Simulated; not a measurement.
A set of 12 reactions (group exchange), with CCSD(T)/CBS values in kJ/mol:

```json
{"reaction": "`CB(S)CCl` + `C[O][AlH2]` → `[AlH2][O]CCCl` + `CBS`", "ΔE": "27.5"}
{"reaction": "`[SiH3][SbH][Cl]` + `CBF` → `C[B](F)[SbH][Cl]` + SiH₄", "ΔE": "27.1"}
{"reaction": "`C[CH2][GeH3]` + `C=C=CN` → `[NH2][GeH3]` + `C=C=CCC`", "ΔE": "-46.2"}
{"reaction": "`[SiH3][Ga]1[CH2][CH2]1` + `FC1C=C1` → `FC1C=C1[SiH3]` + `[CH2]1[CH2][GaH]1`", "ΔE": "53.6"}
{"reaction": "`CBS[SiH3]` + SiH₄ → `[SiH3]BS[SiH3]` + CH₄", "ΔE": "12.9"}
{"reaction": "`FC(F)=CCl` + `FCF` → `FC(F)=CC(F)F` + HCl", "ΔE": "-58.4"}
{"reaction": "`[BH2][AlH][O]C` + `CCCCCC(C)C` → `CCCCCC(C)(C)C` + `[BH2][AlH][OH]`", "ΔE": "-69.6"}
{"reaction": "`BCCB` + `[ZnH2]` → `BC[CH2][ZnH]` + BH₃", "ΔE": "44.3"}
{"reaction": "`[OH][SnH]([OH])[OH]` + `OC(F)Cl` → `[OH][SnH]([OH])[Cl]` + `OC(O)F`", "ΔE": "-83.9"}
{"reaction": "`NCO[SiH2]Cl` + CH₄ → `CCO[SiH2]Cl` + NH₃", "ΔE": "-8.3"}
{"reaction": "`FC(F)=[CH][GeH3]` + `FC1C=N1` → `[GeH3][CH]1C=N1` + `FC=C(F)F`", "ΔE": "76.0"}
{"reaction": "`C[BH][AlH][AlH2]` + `CC` → `C[CH2][AlH][AlH2]` + `BC`", "ΔE": "-11.2"}
```

Isolated molecules relaxed with PBE0-D4/def2-TZVP; ΔE leaves out vibrations. CCSD(T)/CBS adds triple-zeta CCSD(T) − MP2 to the extrapolated MP2 energy (def2 sets, frozen cores). This one scheme is used for every species. DFT in def2-TZVPP. B3LYP here is the variant with VWN-RPA as its local correlation; programs differ in this. def2 core potentials past Kr. For Ga, Ge, Sb, Sn outer-core shells are correlated without core-valence functions, which leaves a few kJ/mol of doubt a bond. Scalar relativity is left out up to krypton. One conformer a species, not always the lowest.

(1) Give the mean, mean absolute and largest difference (level minus CCSD(T)/CBS, kJ/mol) for: PBE-D4, B3LYP-D4, ωB97X-V, ωB97M-V, PBE, r2SCAN, PBE0, HF/def2-TZVPP, MP2/def2-TZVPP, HF/def2-QZVPP, MP2/def2-QZVPP, SCS-MP2/def2-QZVPP, HF/CBS(def2), MP2/CBS(def2). (An estimate is asked.)

The largest T1 diagnostic in the set is 0.016, for `[ZnH2]` (customary mark 0.02).

CCSD(T)/CBS is a level of theory with its own doubt, and the functionals carry their triple-zeta basis error, so these figures describe this set and don't rank the functionals.

Results:

(1) Computed: 
| level | mean | mean absolute | largest |
| --- | --- | --- | --- |
| PBE-D4 | 8.4 | 10.1 | 24.9 |
| B3LYP-D4 | 4.1 | 5.6 | 21.1 |
| ωB97X-V | -0.3 | 4.8 | -23.3 |
| ωB97M-V | 1.3 | 4.0 | 9.2 |
| PBE | 9.1 | 10.5 | 22.7 |
| r2SCAN | 4.8 | 5.3 | 16.6 |
| PBE0 | 5.6 | 6.9 | 17.9 |
| HF/def2-TZVPP | -4.2 | 15.4 | -40.9 |
| MP2/def2-TZVPP | -2.0 | 5.3 | -21.9 |
| HF/def2-QZVPP | -4.3 | 15.7 | -40.8 |
| MP2/def2-QZVPP | -1.5 | 4.9 | -17.9 |
| SCS-MP2/def2-QZVPP | -2.2 | 4.5 | -18.9 |
| HF/CBS(def2) | -4.3 | 15.7 | -40.8 |
| MP2/CBS(def2) | -1.1 | 4.8 | -14.3 |

Wall times of runs on species here (2 to 29 atoms): PBE-D4/def2-TZVPP single point (46 runs), 0.25 to 15 s each on 2 to 6 threads, plus one NVIDIA H100 GPU for 2 of the runs; B3LYP-D4/def2-TZVPP single point (46 runs), 0.25 to 16 s each on 2 to 6 threads, plus one NVIDIA H100 GPU for 2 of the runs; B97M-V/def2-TZVPP single point (40 runs), 0.7 to 19 s each on 2 to 6 threads, plus one NVIDIA H100 GPU for one of the runs; CCSD(T)/def2-QZVPP single point (10 runs), 0.95 s to 4.8 min each on 2 threads, plus one NVIDIA H100 GPU for 3 of the runs; PBE0-D4/def2-TZVP relaxation (46 runs), 0.65 s to 3.2 min each on 2 to 6 threads, plus one NVIDIA H100 GPU for 2 of the runs; PBE0-D4/def2-TZVP vibrational analysis (39 runs), 1.5 s to 5.3 min each on 2 to 4 threads. They ran on various AMD EPYC, Arm Neoverse and Intel Xeon processors (where recorded). Some hosts and some GPUs were shared with other jobs. The program was a development build.
